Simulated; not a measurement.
All-electron atom: O2+ in [He] 2s2 2p1.5 3d0.5 (fractional occupations, a model configuration).

All-electron calculation, non-relativistic Kohn-Sham, LDA (Slater exchange, Perdew-Wang correlation), spin-polarised, spherical densities, point nucleus; open shells are filled with parallel spins first. Program: a radial shooting solver on a logarithmic mesh with Libxc functionals.

Energy parts (eV):
| part | energy |
|---|---|
| total | -1959.134 |
| kinetic | 1951.917 |
| electron-nucleus | -4414.779 |
| Hartree | 683.150 |
| exchange-correlation | -179.422 |

Orbitals (lengths in bohr, moments of r in powers of bohr; r(90%) holds 90 % of the orbital's charge):
| orbital | occ. | eigenvalue (eV) | r(90%) |
|---|---|---|---|
| 1s up | 1 | -563.3208 | 0.360 |
| 1s down | 1 | -561.6475 | 0.358 |
| 2s up | 1 | -65.2360 | 1.57 |
| 2s down | 1 | -61.4654 | 1.60 |
| 2p up | 1.5 | -51.0045 | 1.58 |
| 2p down | 0 | -46.9640 | 1.63 |
| 3d up | 0.5 | -10.4185 | 5.25 |
| 3d down | 0 | -9.4017 | 5.60 |

The highest occupied level is 3d up at -10.419 eV. The configuration is held as typed, so some empty levels lie below it. The electron density at the nucleus is 313.6 e/bohr^3. The density falls to 0.001 e/bohr^3 at r = 3.40 bohr. The spin density at the nucleus is -0.1195 e/bohr^3 (1s -0.5957, 2s 0.4762), a Fermi contact field of -6.26 T. Virial ratio -V/T = 2.00370.

Time and hardware: the run behind this took 0.06 s of wall time on one thread (processor not recorded).
